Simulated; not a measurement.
A CCSD(T) single point on C₂H₁₁AlFNSi, SMILES `[CH3][Al-]([CH3])([F])[NH2+][SiH3]`.

```yaml
crystal:
  periodic: [false, false, false]
  atoms:
    - {symbol: C, position_ang: [-0.577299, -0.615572, 2.158375]}
    - {symbol: Al, position_ang: [0.750689, -0.341202, 0.737911]}
    - {symbol: C, position_ang: [0.905062, -1.624920, -0.742180]}
    - {symbol: F, position_ang: [2.213656, 0.344001, 1.225774]}
    - {symbol: N, position_ang: [0.073382, 1.409589, -0.146890]}
    - {symbol: Si, position_ang: [-0.858953, 1.233793, -1.656200]}
    - {symbol: H, position_ang: [-0.614931, 0.215735, 2.871217]}
    - {symbol: H, position_ang: [-0.354157, -1.513915, 2.743559]}
    - {symbol: H, position_ang: [-1.589094, -0.752724, 1.759062]}
    - {symbol: H, position_ang: [1.311600, -2.569247, -0.362611]}
    - {symbol: H, position_ang: [1.583646, -1.293226, -1.534583]}
    - {symbol: H, position_ang: [-0.053885, -1.874369, -1.209954]}
    - {symbol: H, position_ang: [-0.449456, 1.885098, 0.583893]}
    - {symbol: H, position_ang: [0.939282, 1.930533, -0.268479]}
    - {symbol: H, position_ang: [-1.446398, 2.542351, -2.039602]}
    - {symbol: H, position_ang: [0.082442, 0.767067, -2.693388]}
    - {symbol: H, position_ang: [-1.934687, 0.256706, -1.385805]}
basis:
  gaussian: {orbitals: def2-SVP}
correlation: {method: ccsd_t}
```

```sh
$ dft run in.yaml --threads 4 --pin off --events-out ev --progress --plain --max-ram 11315MiB
```

Log, shortened:

```
Functional definition: HF
1457 factors; integrals over basis functions are off by at most 1.3e-3 eV
mean field evaluation 1: about -20857.1835 eV, gradient 4.6e1 eV
mean field evaluation 2: about -20857.2398 eV, gradient 4.6e1 eV
mean field evaluation 4: about -20862.2443 eV, gradient 3.9e0 eV
mean field evaluation 8: about -20862.3001 eV, gradient 2.1e-1 eV
mean field -20862.30031565 eV, -766.6753956251 hartree, gradient 1.3e-6 eV, S^2 0.000000; 0 other end points of the search recorded, 0 dependent functions left out
14 core orbitals not correlated: weight in the atoms' cores, before any rotation towards them, 1.000 or more for the frozen orbitals, at most 0.000 for the correlated occupied ones
reference -20862.30031565 eV, -766.6753956251 hartree; 19, 19 occupied and 114, 114 virtual orbitals, 1457 factors
second order -22.63242635 eV of doubles, -0.00000000 eV of singles
cycle   1  -23.91460583 eV  change    -1.3e0 eV  update   1.0e-1
cycle   2  -24.50482560 eV  change   -5.9e-1 eV  update   3.0e-2
cycle   3  -24.63402878 eV  change   -1.3e-1 eV  update   1.4e-2
cycle   4  -24.63447442 eV  change   -4.5e-4 eV  update   3.2e-3
cycle   5  -24.63321872 eV  change    1.3e-3 eV  update   1.2e-3
cycle   6  -24.63321784 eV  change    8.8e-7 eV  update   3.4e-4
cycle   7  -24.63316245 eV  change    5.5e-5 eV  update   1.4e-4
cycle   8  -24.63312397 eV  change    3.8e-5 eV  update   4.6e-5
perturbative correction -0.56160141 eV, -0.0206384712 hartree
Total energy: -20887.49504103 eV, -767.6012847051 hartree
```

Hardware: 4 threads of an AMD EPYC 9R45 on a shared host. Wall time 7 s, peak host memory 1.2 GiB.

MP2 recovers 89.8 % of the CCSD(T) correlation energy and the triples give 2.2 %; T1 = 0.0099.
